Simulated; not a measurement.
Species: Og. Configuration: [Rn] 5f14 6d10 7p6 7d2 (a chosen configuration; the ground configuration is not known). All-electron calculation, non-relativistic Kohn-Sham, r2SCAN, spin-polarised, spherical densities, point nucleus; open shells are filled with parallel spins first (spin-orbit coupling, left out, can overturn this in heavy ions); meta-GGA in the generalised Kohn-Sham scheme; relativity is left out, which matters for an element this heavy. Program: a radial shooting solver on a logarithmic mesh with Libxc functionals.

Radial electron density D(r) = 4 pi r^2 rho(r):

| r (bohr) | D(r) (e/bohr) | spin D(r) |
|---|---|---|
| 0.001159 | 15.35 | 5.41e-07 |
| 0.001371 | 20.44 | 6.09e-07 |
| 0.001609 | 26.61 | 5.93e-07 |
| 0.001903 | 34.74 | 3.76e-07 |
| 0.002251 | 44.79 | -2.72e-07 |
| 0.002663 | 56.89 | -0.00000178 |
| 0.00315 | 71.02 | -0.00000490 |
| 0.003727 | 86.84 | -0.0000110 |
| 0.004373 | 102.9 | -0.0000215 |
| 0.005173 | 119.6 | -0.0000411 |
| 0.00612 | 134.8 | -0.0000748 |
| 0.007239 | 146.6 | -0.000131 |
| 0.008564 | 153.5 | -0.000219 |
| 0.01005 | 154.9 | -0.000342 |
| 0.01189 | 152.0 | -0.000521 |
| 0.01406 | 147.5 | -0.000739 |
| 0.01664 | 146.3 | -0.000956 |
| 0.01968 | 153.3 | -0.00106 |
| 0.02309 | 169.7 | -0.000889 |
| 0.02732 | 194.2 | -0.000148 |
| 0.03232 | 217.8 | 0.00144 |
| 0.03823 | 229.8 | 0.00399 |
| 0.04522 | 225.5 | 0.00710 |
| 0.05307 | 212.7 | 0.00959 |
| 0.06277 | 205.7 | 0.0102 |
| 0.07426 | 215.6 | 0.00760 |
| 0.08784 | 233.3 | 0.00264 |
| 0.1039 | 234.8 | -0.00125 |
| 0.1229 | 210.6 | 0.0000573 |
| 0.1442 | 184.2 | 0.00662 |
| 0.1706 | 180.4 | 0.0136 |
| 0.2019 | 191.8 | 0.0132 |
| 0.2388 | 178.2 | 0.00489 |
| 0.2825 | 129.7 | -0.000317 |
| 0.3315 | 88.52 | 0.00757 |
| 0.3921 | 81.81 | 0.0242 |
| 0.4638 | 91.66 | 0.0279 |
| 0.5487 | 82.78 | 0.0102 |
| 0.6491 | 57.16 | -0.00368 |
| 0.7617 | 38.23 | 0.0172 |
| 0.901 | 30.68 | 0.0675 |
| 1.066 | 26.41 | 0.0910 |
| 1.261 | 19.14 | 0.0473 |
| 1.492 | 11.35 | -0.0214 |
| 1.75 | 6.704 | -0.0232 |
| 2.07 | 4.776 | 0.0948 |
| 2.449 | 3.975 | 0.302 |
| 2.897 | 3.063 | 0.503 |
| 3.427 | 1.998 | 0.583 |
| 4.054 | 1.121 | 0.523 |
| 4.758 | 0.5967 | 0.396 |
| 5.628 | 0.3042 | 0.258 |
| 6.658 | 0.1540 | 0.146 |
| 7.876 | 0.07240 | 0.0716 |
| 9.316 | 0.02921 | 0.0292 |
| 10.93 | 0.01013 | 0.0101 |
| 12.93 | 0.002614 | 0.00261 |
| 15.3 | 0.0005102 | 0.000510 |

D(r) has 5 maxima, at r = 0.00973, 0.0398, 0.0967, 0.207, 0.475 bohr, and minima at 0.0159, 0.0623, 0.160, 0.371 bohr, inside which lie 1.87, 11.35, 32.00, 61.90 electrons.

The run behind this took 0.25 s of wall time on one thread (processor not recorded).
